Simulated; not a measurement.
Results of a calculation; reference values are marked as such.
All-electron atom: I IV in [Kr] 4d10 5s2 5d2 (not the ground configuration). Code: a radial shooting solver on a logarithmic mesh with Libxc functionals. Model: Dirac Kohn-Sham, PBE, spin-unpolarised, spherical densities, finite nucleus; open shells are shared between the two j in proportion to 2j + 1; Fermi nuclear charge, rms radius 4.75 fm.

Radial electron density D(r) = 4 pi r^2 rho(r):

| r (bohr) | D(r) (e/bohr) |
|---|---|
| 0.002611 | 9.746 |
| 0.003039 | 12.33 |
| 0.00351 | 15.29 |
| 0.004054 | 18.83 |
| 0.004681 | 22.97 |
| 0.005407 | 27.75 |
| 0.006244 | 33.12 |
| 0.007269 | 39.35 |
| 0.008395 | 45.58 |
| 0.009695 | 51.87 |
| 0.0112 | 57.85 |
| 0.01293 | 63.07 |
| 0.01505 | 67.23 |
| 0.01739 | 69.46 |
| 0.02008 | 69.78 |
| 0.02319 | 68.31 |
| 0.02678 | 65.59 |
| 0.03117 | 62.48 |
| 0.036 | 60.71 |
| 0.04158 | 61.42 |
| 0.04802 | 65.35 |
| 0.05546 | 72.16 |
| 0.06456 | 80.59 |
| 0.07456 | 86.91 |
| 0.08611 | 88.84 |
| 0.09945 | 85.10 |
| 0.1148 | 76.98 |
| 0.1326 | 68.25 |
| 0.1544 | 63.28 |
| 0.1783 | 64.91 |
| 0.2059 | 70.58 |
| 0.2378 | 74.59 |
| 0.2747 | 71.35 |
| 0.3198 | 58.72 |
| 0.3693 | 42.66 |
| 0.4265 | 29.72 |
| 0.4926 | 24.29 |
| 0.5688 | 25.31 |
| 0.6622 | 28.00 |
| 0.7648 | 27.48 |
| 0.8832 | 23.02 |
| 1.02 | 16.60 |
| 1.178 | 10.68 |
| 1.371 | 6.376 |
| 1.584 | 4.083 |
| 1.829 | 2.864 |
| 2.112 | 2.141 |
| 2.44 | 1.606 |
| 2.818 | 1.150 |
| 3.28 | 0.7332 |
| 3.788 | 0.4164 |
| 4.375 | 0.1980 |
| 5.052 | 0.07549 |
| 5.835 | 0.02191 |
| 6.793 | 0.004176 |
| 7.845 | 0.0005931 |

D(r) has 4 maxima, at r = 0.0191, 0.0841, 0.242, 0.700 bohr, and minima at 0.0375, 0.159, 0.513 bohr, inside which lie 2.03, 11.20, 29.02 electrons.

Cost: the calculation behind this took 0.12 s of wall time on one thread of Arm Neoverse V2. The host was shared, so the time is rough.
